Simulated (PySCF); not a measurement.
# SMILES O(COC(CC)=O)C=O, C₅H₈O₄

Molfile (atoms numbered from 1):
```
C5H8O4
     RDKit          3D

 17 16  0  0  0  0  0  0  0  0999 V2000
   -2.9579   -0.5512    0.0811 C   0  0  0  0  0  0  0  0  0  0  0  0
   -1.9209    0.5150   -0.2462 C   0  0  0  0  0  0  0  0  0  0  0  0
   -0.5770    0.1883    0.3470 C   0  0  0  0  0  0  0  0  0  0  0  0
   -0.3484   -0.6002    1.2158 O   0  0  0  0  0  0  0  0  0  0  0  0
    0.3906    0.9600   -0.2284 O   0  0  0  0  0  0  0  0  0  0  0  0
    1.6929    0.7664    0.2192 C   0  0  0  0  0  0  0  0  0  0  0  0
    2.2210   -0.4004   -0.4013 O   0  0  0  0  0  0  0  0  0  0  0  0
    3.4024   -0.8115    0.0335 C   0  0  0  0  0  0  0  0  0  0  0  0
    4.0715   -0.2785    0.8654 O   0  0  0  0  0  0  0  0  0  0  0  0
   -3.0332   -0.6847    1.1569 H   0  0  0  0  0  0  0  0  0  0  0  0
   -3.9304   -0.2631   -0.3087 H   0  0  0  0  0  0  0  0  0  0  0  0
   -2.6719   -1.5031   -0.3588 H   0  0  0  0  0  0  0  0  0  0  0  0
   -1.8018    0.6427   -1.3227 H   0  0  0  0  0  0  0  0  0  0  0  0
   -2.2238    1.4810    0.1661 H   0  0  0  0  0  0  0  0  0  0  0  0
    2.2737    1.6444   -0.0838 H   0  0  0  0  0  0  0  0  0  0  0  0
    1.7299    0.6377    1.3111 H   0  0  0  0  0  0  0  0  0  0  0  0
    3.6763   -1.7307   -0.5078 H   0  0  0  0  0  0  0  0  0  0  0  0
  1  2  1  0
  2  3  1  0
  3  4  2  0
  3  5  1  0
  5  6  1  0
  6  7  1  0
  7  8  1  0
  8  9  2  0
  1 10  1  0
  1 11  1  0
  1 12  1  0
  2 13  1  0
  2 14  1  0
  6 15  1  0
  6 16  1  0
  8 17  1  0
M  END
```

The calculation used PySCF, GIAO LDA/6-311G** magnetisability, rotational g tensor and spin-rotation constants, non-relativistic, gas phase. Geometry: GFN2-xTB.

(1) What are the magnetisability and the molar susceptibility?

(2) Split it along the inertial axes a, b, c into diamagnetic and paramagnetic parts about the centre of mass, with the quadrupole moment.

(3) And the rotational g tensor?

Results:

(1) Isotropic -1150 × 10⁻³⁰ J/T², or -69.3 × 10⁻⁶ cm³/mol; principal values -1246, -1166, -1038 × 10⁻³⁰ J/T², anisotropy 182 × 10⁻³⁰ J/T² (root of half the summed squared differences of the principal values). The susceptibility is in cgs units.

(2) 
| axis | χ (10⁻⁶ cm³/mol) | diamagnetic (10⁻⁶ cm³/mol) | paramagnetic (10⁻⁶ cm³/mol) | summed x² of all electrons (Å²) | quadrupole Θ (D Å) |
| --- | --- | --- | --- | --- | --- |
| a | -67.5 | -334.8 | 267.3 | 386.1 | -0.82 |
| b | -67.6 | -1769.0 | 1701.4 | 48.0 | -1.34 |
| c | -72.8 | -1841.5 | 1768.7 | 30.9 | +2.16 |

Anisotropies 2χaa − χbb − χcc = +5.5 and 2χbb − χaa − χcc = +5.0 × 10⁻⁶ cm³/mol. Θ is traceless in Buckingham's convention.

(3) 
```
axis  rotational constant (GHz)        g  nuclear part  electronic part
   a                     5.2190  -0.0625        0.5929          -0.6554
   b                     0.7123  -0.0084        0.5609          -0.5693
   c                     0.6822  -0.0070        0.5598          -0.5669
```
Asymmetric top; isotopes 12C, 1H, 16O; no vibrational averaging.

Run time: the PySCF run behind this (17 atoms in its input) took 63 s on one thread of Arm Neoverse N1, with a peak memory of 0.74 GiB. The host was shared, so the time is rough.
